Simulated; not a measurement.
Results of a calculation; reference values are marked as such.
Ionisation ladder of thorium, from Th66+ to Th87+. Each ion is in the ground configuration listed by NIST, and IE = E(next ion) - E(this ion). Level of theory: scalar-relativistic Kohn-Sham, r2SCAN, spin-polarised, spherical densities, finite nucleus; open shells are filled with parallel spins first (spin-orbit coupling, left out, can overturn this in heavy ions); meta-GGA in the generalised Kohn-Sham scheme; Fermi nuclear charge, rms radius 5.7848 fm (a radial shooting solver on a logarithmic mesh with Libxc functionals).

species  configuration  E (hartree)  IE, Delta-SCF (eV)  -e(HOMO) (eV)     HOMO  <r> HOMO (bohr)  IE, NIST (eV)    kind  error (eV)
Th66+         [Ar] 3d6  -22020.4199              7703.6         7626.9  3d down            0.134           7650  theory       +53.6
Th67+         [Ar] 3d5  -21737.3170              7931.0         7850.9    3d up            0.133           7810  theory      +121.0
Th68+         [Ar] 3d4  -21445.8563              8100.9         8020.4    3d up            0.132           8180  theory       -79.1
Th69+         [Ar] 3d3  -21148.1524              8271.4         8190.6    3d up            0.132           8350  theory       -78.6
Th70+         [Ar] 3d2  -20844.1850              8442.2         8361.3    3d up            0.131           8550  theory      -107.8
Th71+         [Ar] 3d1  -20533.9416              8613.0         8532.2    3d up            0.130           8720  theory      -107.0
Th72+             [Ar]  -20217.4196              9476.6         9407.9       3p            0.145           9220  theory      +256.6
Th73+     [Ne] 3s2 3p5  -19869.1596              9626.2         9557.9  3p down            0.145           9370  theory      +256.2
Th74+     [Ne] 3s2 3p4  -19515.4025              9772.1         9706.1  3p down            0.144           9540  theory      +232.1
Th75+     [Ne] 3s2 3p3  -19156.2857              9981.7         9910.5    3p up            0.144           9690  theory      +291.7
Th76+     [Ne] 3s2 3p2  -18789.4636             10134.2        10063.5    3p up            0.143          10790  theory      -655.8
Th77+     [Ne] 3s2 3p1  -18417.0392             10282.9        10214.4    3p up            0.142          10970  theory      -687.1
Th78+         [Ne] 3s2  -18039.1511             11369.9        11315.4       3s            0.142          11340  theory       +29.9
Th79+         [Ne] 3s1  -17621.3143             11543.0        11487.7    3s up            0.141          11510  theory       +33.0
Th80+             [Ne]  -17197.1174               25037          24845       2p           0.0539          24060  theory      +977.0
Th81+     [He] 2s2 2p5  -16277.0232               25443          25254  2p down           0.0536          24480  theory      +963.0
Th82+     [He] 2s2 2p4  -15342.0113               25837          25655  2p down           0.0534          24940  theory      +897.2
Th83+     [He] 2s2 2p3  -14392.5125               26421          26221    2p up           0.0530          25360  theory     +1060.6
Th84+     [He] 2s2 2p2  -13421.5726               26837          26640    2p up           0.0527          29410  theory     -2573.2
Th85+     [He] 2s2 2p1  -12435.3389               27241          27050    2p up           0.0525          29970  theory     -2729.1
Th86+         [He] 2s2  -11434.2533               30762          30623       2s           0.0572          30680  theory       +81.5
Th87+         [He] 2s1  -10303.7883               31200          31058    2s up           0.0570          31123  theory       +77.3

Reference values: NIST Atomic Spectra Database (exp. = measured, semi-emp. = semi-empirical, theory = theoretical value adopted there). Errors are taken from the NIST values before rounding. The ionisation energy per charge of the ion left behind rises most, in proportion, at Th80+ ([Ne]), from 144.29 to 309.10 eV. Open shells are spherical and high-spin; term and fine-structure splittings are not resolved. Spin-orbit splitting is averaged out at the scalar-relativistic level.

Run times: 23 timed runs behind this took 0.02 to 0.08 s of wall time each (median 0.07 s), on one thread (processor not recorded).
